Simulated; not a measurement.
Reactions of C₂H₉SbSi, SMILES `CC[SiH2][SbH2]`.

Calculated with an electronic-structure code (gas phase, PBE0-D4/def2-TZVP geometries, no zero-point term in ΔE). CBS: MP2 limit from def2 TZ/QZ plus the TZ coupled-cluster correction, frozen cores. This one scheme is used for every species. DFT in def2-TZVPP. Elements past krypton have def2 core potentials. For Ge, Sb outer-core shells are correlated without core-valence functions, which leaves a few kJ/mol of doubt a bond. Scalar relativity is left out up to krypton. Each species was taken in one conformer, which may not be the lowest.

| reaction | CCSD(T)/CBS(def2) (kJ/mol) |
| --- | --- |
| `CC[SiH2][SbH2]` + `[OH][GeH3]` → `CC[O][GeH3]` + `[SiH3][SbH2]` | 73 |
| `CC[SiH2][SbH2]` + `C=N` → `C=[N][SbH2]` + `CC[SiH3]` | 59 |
| `CC[SiH2][SbH2]` + `C[SiH2]N` → `N[SiH2][SbH2]` + `CC[SiH2]C` | 9 |
| `CC[SiH2][SbH2]` + `OBO` → `O[B](O)[SbH2]` + `CC[SiH3]` | ? |

Question: Fill in the missing values. (An estimate is asked.)

Answer: Computed: `CC[SiH2][SbH2]` + `OBO` → `O[B](O)[SbH2]` + `CC[SiH3]`: +52.1 kJ/mol.

Largest T1 diagnostic: 0.015, for `C=[N][SbH2]`.

Wall times of runs on species here: PBE0-D4/def2-TZVP vibrational analysis (10 runs), 11 s to 2.9 min each. They ran on 2 to 4 threads of various Arm Neoverse and Intel Xeon processors (where recorded). Some shared hosts; development build.
